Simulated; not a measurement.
Species: Mc. Configuration: [Rn] 5f14 6d10 7s2 7p3 (a chosen configuration; the ground configuration is not known). Method: Dirac Kohn-Sham, LDA (Slater exchange, Perdew-Wang correlation), spin-unpolarised, spherical densities, finite nucleus; open shells fill j = l - 1/2 first; Fermi nuclear charge, rms radius 6.1 fm (estimated from 0.836 A^(1/3) + 0.57 fm); computed with a radial shooting solver on a logarithmic mesh with Libxc functionals.

Normalised radial functions P(r) = r R(r) (large component), r in bohr:

r            6p3/2    7s1/2    7p1/2
0.0004367   0.0008   0.0450   0.0102
0.0007114   0.0020   0.0571   0.0145
0.001159    0.0048   0.0696   0.0205
0.001903    0.0112   0.0798   0.0291
0.0031      0.0253   0.0815   0.0413
0.005051    0.0545   0.0651   0.0582
0.008228    0.1084   0.0192   0.0783
0.01351     0.1888  -0.0562   0.0915
0.02201     0.2478  -0.1132   0.0701
0.03586     0.1578  -0.0554  -0.0166
0.05841    -0.1630   0.1196  -0.1179
0.09592    -0.3034   0.0893  -0.0345
0.1563      0.2594  -0.2026   0.1647
0.2546      0.2478   0.0685  -0.0632
0.4147     -0.6342   0.2015  -0.1700
0.681       0.3453  -0.4222   0.3256
1.109       1.1280   0.1875  -0.0345
1.807       0.4344   0.8230  -0.6733
2.944       0.0408   0.4543  -0.5687
4.835       0.0006   0.0770  -0.1896
7.876       0.0000   0.0031  -0.0229
12.83       0.0000   0.0000  -0.0006

6p3/2: eigenvalue -72.514 eV, 4 radial nodes at r = 0.0469, 0.130, 0.288, 0.612 bohr, <r> = 1.14 bohr, 90 % of the charge inside 1.62 bohr. 7s1/2: eigenvalue -16.896 eV, 6 radial nodes at r = 0.00946, 0.0423, 0.111, 0.239, 0.482, 1.02 bohr, <r> = 2.09 bohr, 90 % of the charge inside 3.03 bohr. 7p1/2: eigenvalue -7.599 eV, 5 radial nodes at r = 0.0334, 0.103, 0.236, 0.492, 1.09 bohr, <r> = 2.56 bohr, 90 % of the charge inside 3.83 bohr.

Time and hardware: the run behind this took 0.23 s on one thread of Arm Neoverse V2. The host was shared with other jobs.
